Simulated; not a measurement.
Gas-phase electronic energies from the program, PBE0-D4/def2-TZVP geometries. CCSD(T)/CBS adds triple-zeta CCSD(T) − MP2 to the extrapolated MP2 energy (def2 sets, frozen cores). Functionals use def2-TZVPP. One conformer a species, not always the lowest. Close contacts that the SMILES don't draw, and that count in the energies: Cl···B 2.15 Å in `BC(F)Cl`.

Consider the formal exchange of groups at a B–H bond: `BC(F)Cl` + `CCC(O)Cl` → `OBC(F)Cl` + `CCCCl`.

`BC(F)Cl`:

```xyz
7

B     0.547   -0.373   -0.566
C    -0.649    0.214    0.226
F    -1.412   -0.563    1.002
Cl    0.829    0.839    1.186
H     0.980    0.254   -1.481
H     0.904   -1.477   -0.302
H    -1.199    1.106   -0.065
```

`CCC(O)Cl`:

Z-matrix (Å, degrees):
```
C
C 1 1.516
H 1 1.094 2 111.3
H 1 1.091 2 110.5 3 119.5
H 1 1.091 2 111.2 3 -120.4
C 2 1.506 1 114.1 3 57.4
H 2 1.095 1 110.4 3 -61.7
H 2 1.093 1 111.3 3 179.8
Cl 6 1.827 2 110.4 1 63.3
O 6 1.376 2 108.9 1 -175.5
H 6 1.094 2 111.8 1 -50.6
H 10 0.962 6 109.1 2 178.1
```

`OBC(F)Cl`:

Cartesian coordinates in Å:
```
O 1.352 -0.179 -1.056
B 0.155 0.349 -0.767
C -0.618 -0.138 0.533
F -0.008 -1.233 1.099
Cl -0.519 1.235 1.671
H 1.623 -0.855 -0.423
H -0.307 1.188 -1.477
H -1.678 -0.367 0.420
```

`CCCCl`:

Z-matrix (Å, degrees):
```
C
C 1 1.517
H 1 1.091 2 111.0
H 1 1.092 2 111.0 3 120.1
H 1 1.094 2 111.1 3 -120.0
C 2 1.511 1 114.0 3 61.1
H 2 1.094 1 110.4 3 -61.9
H 2 1.097 1 109.9 3 -179.2
Cl 6 1.790 2 112.2 1 -64.7
H 6 1.089 2 111.6 1 176.4
H 6 1.091 2 111.6 1 54.3
```

```tsv
species	revPBE-D4 energy (Eh)
`BC(F)Cl`	-624.73309
`CCC(O)Cl`	-653.93759
`OBC(F)Cl`	-700.04174
`CCCCl`	-578.69911
```

(1) Work out ΔE.

Largest T1 diagnostic among the species: 0.013.

## Answers

(1) ΔE = (-700.04174) + (-578.69911) − (-624.73309) − (-653.93759) = -0.07017 Eh = -44.0 kcal/mol. CCSD(T)/CBS gives -48.8 kcal/mol.

At CCSD(T), def2-SVP lies −1.7 kcal/mol from the extrapolated value and def2-TZVPP +0.2 kcal/mol. In def2-TZVPP, CCSD(T) changes the Hartree–Fock value by +4.3 kcal/mol (the triples alone add +1.3 kcal/mol) and MP2 changes it by +4.0 kcal/mol.

Wall times of runs on species here (7 to 12 atoms): revPBE-D4/def2-TZVPP single point (4 runs), 1.8 to 3 s each; PBE-D4/def2-TZVPP single point (4 runs), 2.3 to 3.8 s each; PBE0-D4/def2-TZVPP single point (4 runs), 2.3 to 4.2 s each; PBE0-D4/def2-TZVP relaxation (4 runs), 24 to 39 s each; PBE0-D4/def2-TZVP vibrational analysis (4 runs), 77 s to 3.3 min each; CCSD(T)/def2-TZVPP single point (4 runs), 43 s to 7.6 min each. They ran on 2 to 4 threads of Arm Neoverse V1. The hosts were shared with other jobs. The program was a development build.
